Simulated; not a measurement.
Species: Rn4+. Configuration: [Hg] 6p2.

Method: scalar-relativistic Kohn-Sham, PBEsol, spin-polarised, spherical densities, finite nucleus; open shells are filled with parallel spins first (spin-orbit coupling, left out, can overturn this in heavy ions); Fermi nuclear charge, rms radius 5.6915 fm; computed with a radial shooting solver on a logarithmic mesh with Libxc functionals.

Energy parts (hartree):
| part | energy |
|---|---|
| total | -23537.6428 |
| kinetic | 26968.5225 |
| electron-nucleus | -58910.7081 |
| Hartree | 8816.5867 |
| exchange-correlation | -412.0440 |

Orbitals (lengths in bohr, moments of r in powers of bohr; r(max) is where P^2 peaks):
orbital  occ.  eigenvalue (hartree)    r(max)       <r^4>      <r^2>
1s up       1             -3622.143  0.009131   2.787e-07  0.0003155
1s down     1             -3622.140  0.009131   2.787e-07  0.0003155
2s up       1             -660.9955   0.05344  0.00003939   0.004755
2s down     1             -660.9945   0.05344  0.00003939   0.004755
2p up       3             -561.0778   0.04491  0.00003377   0.004120
2p down     3             -561.0761   0.04491  0.00003377   0.004120
3s up       1             -163.3314    0.1508    0.001401    0.03050
3s down     1             -163.3300    0.1508    0.001401    0.03050
3p up       3             -135.0633    0.1519    0.001600    0.03197
3p down     3             -135.0618    0.1519    0.001600    0.03197
3d up       5             -107.8970    0.1239    0.001229    0.02652
3d down     5             -107.8955    0.1239    0.001229    0.02652
4s up       1             -40.15088    0.3375     0.02960     0.1436
4s down     1             -40.14864    0.3376     0.02960     0.1436
4p up       3             -30.88984    0.3577     0.04016     0.1655
4p down     3             -30.88743    0.3577     0.04015     0.1655
4d up       5             -20.69464    0.3622     0.05229     0.1833
4d down     5             -20.69196    0.3622     0.05228     0.1832
4f up       7              -9.57995    0.3205     0.07180     0.1962
4f down     7              -9.57702    0.3205     0.07175     0.1961
5s up       1              -9.00760    0.7194      0.6185     0.6604
5s down     1              -9.00141    0.7194      0.6177     0.6602
5p up       3              -6.29642    0.8001       1.049     0.8499
5p down     3              -6.28984    0.8002       1.043     0.8482
5d up       5              -3.29171    0.9337       2.650      1.302
5d down     5              -3.27750    0.9329       2.567      1.286
6s up       1              -2.30622     1.608       16.22      3.392
6s down     1              -2.24175     1.593       15.91      3.349
6p up       2              -1.67816     1.906       32.90      4.815
6p down     0              -1.60290     1.893       33.50      4.836

The highest occupied level is 6p up at -45.665 eV. Summed over all electrons, <r^2> = 42.14 bohr^2, which gives a Langevin (diamagnetic) susceptibility term of -33.4 x 10^-6 cm^3/mol. The electron density at the nucleus is 4.088e+06 e/bohr^3 (large components only). The spin density at the nucleus is -21.83 e/bohr^3 (1s -1.53, 2s 0.47, 3s 0.45, 4s 0.14, 5s 0.74, 6s -22.10). For comparison, the ionisation energy in NIST's Atomic Spectra Database is 53 eV (theoretical). In exact Kohn-Sham theory the highest level is minus the ionisation energy, but local and semilocal functionals leave it too shallow, through self-interaction and a potential that decays too fast; potentials with the right tail come closer. Spin moment in Bohr magnetons: 2.

The run behind this needed 0.38 s of wall time on one thread (processor not recorded).
